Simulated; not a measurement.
Fractional charge and spin in the 7s shell of uranium: the spin-up occupation runs from 0 to 1 and the spin-down occupation from 0 to 1; the fullest corner is U+, [Rn] 5f(up 1.5, down 1.5) 7s(up 1, down 1). All-electron calculation, scalar-relativistic Kohn-Sham, r2SCAN, spin-polarised, spherical densities, finite nucleus; meta-GGA in the generalised Kohn-Sham scheme; Fermi nuclear charge, rms radius of each element as measured or else 0.836 A^(1/3) + 0.57 fm. Program: a radial shooting solver on a logarithmic mesh with Libxc functionals. Energy (eV) minus the two flat planes that join the four corners (they meet along the diagonal where the two added fractions sum to one electron); zero is where a piecewise linear energy would lie.

down \ up,0,0.5,1
0,0.000,-0.576,0.000
0.5,-0.576,0.456,-0.542
1,0.000,-0.542,0.000

Corners above the fullest one (they belong to U2+ and the next ion): (up 1, down 0) 12.197 eV, (up 0, down 1) 12.197 eV, (up 0, down 0) 30.695 eV. With half an added electron in each spin the energy lies 0.456 eV from the planes, and with half an added electron in spin up alone -0.576 eV. The planes are only a guide here: the flat-plane condition holds for ground states with one frontier orbital, while other shells are open and held unpolarised.

Timing: 6 timed runs behind this needed 0.31 to 0.35 s of wall time each (median 0.33 s), on one thread (processor not recorded).
